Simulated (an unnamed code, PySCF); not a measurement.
System: C₂H₂Cl₃, charge 0, multiplicity 2. It need not be the lowest isomer of its formula. SMILES: ClC[C](Cl)Cl
Coordinates optimised at B3LYP-D3(BJ)/def2-TZVP (unnamed code):
```
C
H 1 1.0853
H 1 1.0853 2 111.14
C 1 1.4614 2 111.25 3 124.57
Cl 4 1.7087 1 119.58 2 -162.92
Cl 4 1.7087 1 119.58 2 38.42
Cl 1 1.8490 2 105.26 3 -113.45
```
Charge 0, spin multiplicity 2.

Quantity: atomisation energy (electronic, to ground-state atoms), in kcal/mol. Valence correlation only, unless marked. UHF or UKS for open shells. No spin-orbit coupling. Non-relativistic. The coupled-cluster limit lacks core correlation, which all-electron functionals hold. CBS marks a two-point X^-3 extrapolation of the correlation energy; Hartree-Fock from the larger set. The bracket is a focal-point correction in the basis named.

| level | program | atomisation energy (kcal/mol) |
|---|---|---|
| HF/cc-pV(D+d)Z | unnamed code | 367.9 |
| HF/cc-pV(Q+d)Z | unnamed code | 377.6 |
| BLYP-D3(BJ)/def2-TZVPD | unnamed code + dftd3 | 545.7 |
| r2SCAN/def2-TZVPD | unnamed code | 555.2 |
| PBE0/STO-3G | unnamed code | 619.1 |
| PBE0/6-31G* | unnamed code | 550.6 |
| PBE0/def2-TZVP | unnamed code | 554.6 |
| PBE0/def2-TZVPD | unnamed code | 555.0 |
| TPSSh-D3(BJ)/def2-TZVPD | PySCF + dftd3 | 551.8 |
| r2SCANh-D4/def2-TZVPD | unnamed code + dftd4 | 551.2 |
| LC-wPBE/def2-TZVPD | unnamed code | 544.5 |
| B2GP-PLYP-D3(BJ)/def2-TZVPD | unnamed code + dftd3 | 538.5 |
| B2GP-PLYP-D4/def2-TZVPD | unnamed code + dftd4 | 537.0 |
| CCSD/6-31G | unnamed code | 418.4 |
| RI-MP2/CBS(cc-pV(T+d)Z,cc-pV(Q+d)Z)+[CCSD(T)-MP2]/cc-pV(T+d)Z | unnamed code | 543.6 |
